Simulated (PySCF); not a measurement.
Structure problem from calculated spectra and properties.

Formula: C6H5Cl3Si.

* Dipole: 2.66 D [PBE0/pcSseg-1]
* NMR, other nuclei: isotropic shieldings of nuclei other than C and H, by class: 331 (1 Si), 820 (3 Cl) ppm [GIAO PBE0/pcSseg-1]
* 13C NMR: chemical shifts (computed TMS as zero) by class: 142.0 (1 C), 138.5 (2 C), 137.9 (1 C), 133.5 (2 C) ppm [GIAO PBE0/pcSseg-1]
* Rotational structure: rotational constants A, B, C: 1.084, 0.498, 0.458 GHz [GFN2-xTB]
* 1H NMR: chemical shifts (computed TMS as zero) by class: 7.89 (2 H), 7.79 (1 H), 7.74 (2 H) ppm [GIAO PBE0/pcSseg-1]

Electronic properties: PySCF, gas phase, density fitting. Levels stand in brackets. Geometry: GFN2-xTB; no solvent, vibrations or thermal averaging. NMR values are class means; diastereotopic atoms form classes of their own.

Task: Give a SMILES that accounts for the data.

Result: Numbering: `[Cl:1][Si:2]([Cl:3])([Cl:4])[c:5]1[cH:6][cH:7][cH:8][cH:9][cH:10]1`. Its formula, C6H5Cl3Si, gives 4 degrees of unsaturation: 1 ring and 3 π bonds in the structure found (Kekulé form). 6 carbons fall into 4 classes; from least to most shielded: substituted aromatic carbon [C5] (142.0 ppm), aromatic CH carbon [C6/C10] (138.5 ppm, 2 C), aromatic CH carbon [C8] (137.9 ppm), aromatic CH carbon [C7/C9] (133.5 ppm, 2 C). Hydrogen classes from least to most shielded: 2 H on the ortho carbons, C6/C10 (7.89 ppm), 1 H on the para carbon, C8 (7.79 ppm), 2 H on the meta carbons, C7/C9 (7.74 ppm). The other shieldings belong to: 331 ppm, chlorine-bound silicon [Si2]; 820 ppm, silicon-bound chlorine [Cl1/Cl3/Cl4]. The optimised geometry has point group Cs and is an asymmetric top. Structure: `Cl[Si](Cl)(Cl)c1ccccc1`. The assignments are read from this structure; whether some other isomer fits the data as well wasn't checked.

Shape of the structure used: `[Cl:1][Si:2]([Cl:3])([Cl:4])[c:5]1[cH:6][cH:7][cH:8][cH:9][cH:10]1`: Cl1–Si2–C5–C6 89°.

Run time: the PBE0/pcSseg-1 NMR shielding run behind this (15 atoms in its input) took 48 s of wall time on one thread (processor not recorded).
